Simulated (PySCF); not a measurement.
**Orbital picture of AtF**

PBE0 at R = 2.015 Å; At cc-pVTZ-PP with ECP60, F cc-pVTZ; scalar-relativistic core potentials (PySCF 2.14). State: ³Π (triplet), unpaired electrons σ ↑, π ↑, a second solution, started from another occupation. Only the outer orbitals are listed, counted within each symmetry, core potentials removing the inner ones.

| spin | orbital | occ. | ε (eV) | on At (%) | main shells (%) |
| --- | --- | --- | --- | --- | --- |
| α | 5σ | 1 | -31.94 | 7 | 93 F s |
| α | 6σ | 1 | -22.52 | 94 | 93 At s |
| α | 7σ | 1 | -13.06 | 27 | 72 F p, 23 At p |
| α | 3π | 1 | -11.78 | 21 | 79 F p, 20 At p |
| α | 3π | 1 | -11.31 | 16 | 84 F p, 14 At p |
| α | 4π | 1 | -9.01 | 81 | 80 At p, 19 F p |
| α | 4π | 1 | -8.06 | 86 | 86 At p, 14 F p |
| α | 8σ | 1 | -6.00 | 82 | 73 At p, 19 F p |
| α | 9σ | 0 | 2.40 | 101 | 97 At s |
| α | 2δ | 0 | 5.24 | 100 | 100 At d |
| α | 2δ | 0 | 5.26 | 100 | 99 At d |
| β | 5σ | 1 | -30.85 | 7 | 92 F s |
| β | 6σ | 1 | -21.07 | 93 | 92 At s |
| β | 7σ | 1 | -11.30 | 31 | 67 F p, 27 At p |
| β | 3π | 1 | -10.91 | 15 | 85 F p, 13 At p |
| β | 3π | 1 | -10.46 | 15 | 85 F p, 13 At p |
| β | 4π | 1 | -7.48 | 88 | 87 At p, 12 F p |
| β | 4π | 0 | -5.33 | 88 | 88 At p, 12 F p |
| β | 8σ | 0 | -2.49 | 80 | 72 At p, 21 F p |
| β | 9σ | 0 | 2.96 | 101 | 98 At s |

Which are the highest filled and the lowest empty level, where do they sit, and how wide is the gap?

Highest filled α 8σ at -6.00 eV (in %: 73 At p, 19 F p); lowest empty β 4π at -5.33 eV (in %: 88 At p, 12 F p); the gap at PBE0 is 0.67 eV.

```
bond order (Mayer)                              : 0.86
⟨S²⟩                                            : 2.005
charge on At (Mulliken, basis-dependent)        : 0.40
charge on At (Löwdin, basis-dependent)          : 0.38
dipole moment (positive dipole means At(−)F(+)) : -2.30 D
```

Shares are Mulliken populations and can fall outside 0 to 100 %.

Spin–orbit coupling is left out, which matters for elements this heavy, above all for dissociation energies.
